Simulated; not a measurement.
An input meant for the cluster NbB7 (charge 0, singlet; with a point charge).

```yaml
crystal:
  periodic: [false, false, false]
  atoms:
    - {symbol: Nb, position_ang: [1.022642, -0.170957, 0.958339]}
    - {symbol: B, position_ang: [0.275527, -0.720884, -1.078955]}
    - {symbol: B, position_ang: [-1.364925, 0.073693, 0.341064]}
    - {symbol: B, position_ang: [0.515335, -1.978195, -0.081401]}
    - {symbol: B, position_ang: [-0.714864, 1.511763, 0.391289]}
    - {symbol: B, position_ang: [-0.942575, -1.430359, 0.110409]}
    - {symbol: B, position_ang: [0.395984, 0.860157, -0.927254]}
    - {symbol: B, position_ang: [0.812876, 1.854782, 0.286499]}
basis:
  gaussian: {orbitals: ANO-RCC-VTZP, point_charges: [{charge: 1.00, position_ang: [3.931, 0.619, -0.537]}]}
magnetization: {spin_polarized: true, initial_magnetization: 6}
hamiltonian: {xc: {name: r2SCAN0}, pseudopotentials: {relativity: scalar}}
output: {forces: true}
```

```sh
$ dft run in.yaml --threads 2 --pin off --events-out ev --progress --plain --max-ram 31744MiB --backend cuda --devices 0, --max-vram 18GiB
```

It prints (some lines left out):

```
Functional definition: r2SCAN0
1811 factors; integrals over basis functions are off by at most 8.1e-4 eV
mean field evaluation 1: about -108640.6950 eV, gradient 5.1e1 eV
mean field evaluation 2: about -108588.8746 eV, gradient 1.1e2 eV
mean field evaluation 4: about -108652.7440 eV, gradient 2.0e1 eV
mean field evaluation 8: about -108654.9801 eV, gradient 1.1e0 eV
mean field evaluation 16: about -108655.2236 eV, gradient 1.0e-1 eV
mean field evaluation 32: about -108655.2245 eV, gradient 1.7e-3 eV
mean field evaluation 64: about -108655.1411 eV, gradient 4.6e-1 eV
mean field -108655.22448793 eV, -3993.0058507751 hartree, gradient 9.2e-6 eV, S^2 12.079231; 6 other end points of the search recorded, 0 dependent functions left out
reference -108655.22452374 eV, -3993.0058520910 hartree; 41, 35 occupied and 237, 243 virtual orbitals, 1811 factors
Total energy: -108655.22452374 eV, -3993.0058520910 hartree
Relativity: scalar
Atom 0 at     1.022642    -0.170957     0.958339 Å, force     1.814205    -0.267996     3.723039 eV/Å
Atom 1 at     0.275527    -0.720884    -1.078955 Å, force    -0.102211    -0.111721    -0.464204 eV/Å
Atom 2 at    -1.364925     0.073693     0.341064 Å, force     0.695212     0.137040    -0.671457 eV/Å
Atom 3 at     0.515335    -1.978195    -0.081401 Å, force    -1.547630    -1.956129    -2.023778 eV/Å
Atom 4 at    -0.714864     1.511763     0.391289 Å, force     0.689521    -0.021704     0.540123 eV/Å
Atom 5 at    -0.942575    -1.430359     0.110409 Å, force     0.829688    -0.419947     0.446765 eV/Å
Atom 6 at     0.395984     0.860157    -0.927254 Å, force    -0.137263     0.283810    -0.306900 eV/Å
Atom 7 at     0.812876     1.854782     0.286499 Å, force    -1.055049     2.682771    -1.699690 eV/Å
Dipole moment:    -1.421776    -0.388882     0.885629 e Å
```

In this input the spin is set far too high (6 unpaired electrons typed, 0 in the singlet as meant). The run converged. The result belongs to that input, not to the species as meant.

DK, ANO-RCC and x2c sets are all-electron and run with scalar relativity unless a key says otherwise.

Time and hardware: the run behind this (8 atoms in its input) took 20 s of wall time on one NVIDIA H100 GPU, with 2 threads of AMD EPYC 7R13. The host and GPU were shared with other jobs. The program was a development build.
